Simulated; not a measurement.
The numbers below are computed, except where a source is named.
Species: Mc I. Configuration: [Rn] 5f14 6d10 7s2 7p3 (a chosen configuration; the ground configuration is not known). Code: a radial shooting solver on a logarithmic mesh with Libxc functionals. Model: Dirac Kohn-Sham, PBE, spin-unpolarised, spherical densities, finite nucleus; open shells fill j = l - 1/2 first; Fermi nuclear charge, rms radius 6.1 fm.

Normalised radial functions P(r) = r R(r) (large component), r in bohr:

r,6p3/2,7s1/2,7p1/2
0.0007114,0.0020,0.0573,0.0146
0.0009876,0.0036,0.0657,0.0184
0.001371,0.0064,0.0737,0.0232
0.001903,0.0112,0.0800,0.0292
0.002642,0.0194,0.0826,0.0369
0.003668,0.0331,0.0787,0.0467
0.005091,0.0550,0.0647,0.0587
0.007068,0.0882,0.0370,0.0722
0.009811,0.1343,-0.0055,0.0850
0.01362,0.1894,-0.0578,0.0918
0.01891,0.2368,-0.1030,0.0829
0.02625,0.2403,-0.1108,0.0469
0.03614,0.1536,-0.0530,-0.0186
0.05018,-0.0485,0.0660,-0.0953
0.06965,-0.2765,0.1565,-0.1205
0.09669,-0.2984,0.0851,-0.0309
0.1342,0.0440,-0.1317,0.1256
0.1863,0.4306,-0.1966,0.1445
0.2587,0.2185,0.0868,-0.0767
0.3591,-0.4718,0.2909,-0.2308
0.4985,-0.5180,-0.0524,0.0141
0.692,0.3969,-0.4279,0.3335
0.9606,1.1111,-0.1139,0.1796
1.333,0.9302,0.5533,-0.3352
1.836,0.4119,0.8241,-0.6825
2.549,0.0962,0.6093,-0.6624
3.539,0.0109,0.2701,-0.4191
4.912,0.0005,0.0708,-0.1806
6.819,0.0000,0.0097,-0.0500
9.467,0.0000,0.0006,-0.0077
13.14,0.0000,0.0000,-0.0005

6p3/2: eigenvalue -72.288 eV, 4 radial nodes at r = 0.0469, 0.130, 0.288, 0.612 bohr, <r> = 1.14 bohr, 90 % of the charge inside 1.62 bohr. 7s1/2: eigenvalue -16.696 eV, 6 radial nodes at r = 0.00946, 0.0423, 0.111, 0.239, 0.482, 1.02 bohr, <r> = 2.09 bohr, 90 % of the charge inside 3.02 bohr. 7p1/2: eigenvalue -7.359 eV, 5 radial nodes at r = 0.0334, 0.103, 0.236, 0.493, 1.09 bohr, <r> = 2.56 bohr, 90 % of the charge inside 3.83 bohr.

Run time: the calculation behind this took 0.19 s (wall time) on one thread (processor not recorded).
